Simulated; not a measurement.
Results of a calculation; reference values are marked as such.
Rf, configuration [Rn] 5f14 6d1 7s2 7d1 (not the ground configuration).

Code: a radial shooting solver on a logarithmic mesh with Libxc functionals. Model: Dirac Kohn-Sham, BLYP, spin-unpolarised, spherical densities, finite nucleus; open shells fill j = l - 1/2 first; Fermi nuclear charge, rms radius 5.95 fm (estimated from 0.836 A^(1/3) + 0.57 fm).

Energy parts (hartree):
total: -38714.3999
kinetic: 51359.0838
electron-nucleus: -103597.5184
Hartree: 14131.1029
exchange-correlation: -607.0682

Orbitals (lengths in bohr, moments of r in powers of bohr; r(max) is where P^2 peaks):
[
 {"orbital": "1s1/2", "occ.": "2", "eigenvalue (hartree)": "-5774.699", "<r^2>": "0.0001814", "r(max)": "0.006357"},
 {"orbital": "2s1/2", "occ.": "2", "eigenvalue (hartree)": "-1133.079", "<r^2>": "0.002612", "r(max)": "0.03978"},
 {"orbital": "2p1/2", "occ.": "2", "eigenvalue (hartree)": "-1099.707", "<r^2>": "0.001735", "r(max)": "0.02712"},
 {"orbital": "2p3/2", "occ.": "4", "eigenvalue (hartree)": "-835.3631", "<r^2>": "0.002887", "r(max)": "0.03777"},
 {"orbital": "3s1/2", "occ.": "2", "eigenvalue (hartree)": "-296.9154", "<r^2>": "0.01705", "r(max)": "0.1133"},
 {"orbital": "3p1/2", "occ.": "2", "eigenvalue (hartree)": "-281.0696", "<r^2>": "0.01506", "r(max)": "0.1039"},
 {"orbital": "3p3/2", "occ.": "4", "eigenvalue (hartree)": "-218.2508", "<r^2>": "0.02105", "r(max)": "0.1247"},
 {"orbital": "3d3/2", "occ.": "4", "eigenvalue (hartree)": "-193.3724", "<r^2>": "0.01554", "r(max)": "0.09486"},
 {"orbital": "3d5/2", "occ.": "6", "eigenvalue (hartree)": "-181.7027", "<r^2>": "0.01710", "r(max)": "0.1002"},
 {"orbital": "4s1/2", "occ.": "2", "eigenvalue (hartree)": "-81.00622", "<r^2>": "0.07727", "r(max)": "0.2510"},
 {"orbital": "4p1/2", "occ.": "2", "eigenvalue (hartree)": "-73.48463", "<r^2>": "0.07571", "r(max)": "0.2457"},
 {"orbital": "4p3/2", "occ.": "4", "eigenvalue (hartree)": "-56.13466", "<r^2>": "0.1007", "r(max)": "0.2845"},
 {"orbital": "4d3/2", "occ.": "4", "eigenvalue (hartree)": "-44.31967", "<r^2>": "0.09712", "r(max)": "0.2708"},
 {"orbital": "4d5/2", "occ.": "6", "eigenvalue (hartree)": "-41.31791", "<r^2>": "0.1045", "r(max)": "0.2813"},
 {"orbital": "4f5/2", "occ.": "6", "eigenvalue (hartree)": "-25.75127", "<r^2>": "0.09258", "r(max)": "0.2329"},
 {"orbital": "4f7/2", "occ.": "8", "eigenvalue (hartree)": "-24.89835", "<r^2>": "0.09594", "r(max)": "0.2373"},
 {"orbital": "5s1/2", "occ.": "2", "eigenvalue (hartree)": "-19.30858", "<r^2>": "0.3096", "r(max)": "0.5064"},
 {"orbital": "5p1/2", "occ.": "2", "eigenvalue (hartree)": "-16.10915", "<r^2>": "0.3266", "r(max)": "0.5145"},
 {"orbital": "5p3/2", "occ.": "4", "eigenvalue (hartree)": "-11.45451", "<r^2>": "0.4349", "r(max)": "0.5905"},
 {"orbital": "5d3/2", "occ.": "4", "eigenvalue (hartree)": "-6.78210", "<r^2>": "0.5145", "r(max)": "0.6196"},
 {"orbital": "5d5/2", "occ.": "6", "eigenvalue (hartree)": "-6.10248", "<r^2>": "0.5577", "r(max)": "0.6427"},
 {"orbital": "5f5/2", "occ.": "6", "eigenvalue (hartree)": "-0.87534", "<r^2>": "1.039", "r(max)": "0.7353"},
 {"orbital": "5f7/2", "occ.": "8", "eigenvalue (hartree)": "-0.76563", "<r^2>": "1.112", "r(max)": "0.7512"},
 {"orbital": "6s1/2", "occ.": "2", "eigenvalue (hartree)": "-3.00050", "<r^2>": "1.464", "r(max)": "1.049"},
 {"orbital": "6p1/2", "occ.": "2", "eigenvalue (hartree)": "-2.00400", "<r^2>": "1.786", "r(max)": "1.126"},
 {"orbital": "6p3/2", "occ.": "4", "eigenvalue (hartree)": "-1.25154", "<r^2>": "2.656", "r(max)": "1.344"},
 {"orbital": "6d3/2", "occ.": "1", "eigenvalue (hartree)": "-0.25899", "<r^2>": "6.705", "r(max)": "1.826"},
 {"orbital": "6d5/2", "occ.": "0", "eigenvalue (hartree)": "-0.21931", "<r^2>": "7.831", "r(max)": "1.956"},
 {"orbital": "7s1/2", "occ.": "2", "eigenvalue (hartree)": "-0.35046", "<r^2>": "10.56", "r(max)": "2.660"},
 {"orbital": "7d3/2", "occ.": "1", "eigenvalue (hartree)": "-0.02109", "<r^2>": "140.2", "r(max)": "9.605"},
 {"orbital": "7d5/2", "occ.": "0", "eigenvalue (hartree)": "-0.01980", "<r^2>": "150.8", "r(max)": "9.953"}
]

The highest occupied level is 7d3/2 at -0.574 eV. The configuration is held as typed, so some empty levels lie below it. Summed over all electrons, <r^2> = 212.0 bohr^2, which gives a Langevin (diamagnetic) susceptibility term of -168 x 10^-6 cm^3/mol. The density falls to 0.001 e/bohr^3 at r = 4.62 bohr. The electron density at the nucleus is 1.719e+07 e/bohr^3.

Run time: the calculation behind this took 0.26 s on one thread of Arm Neoverse V2. The host was shared with other jobs.
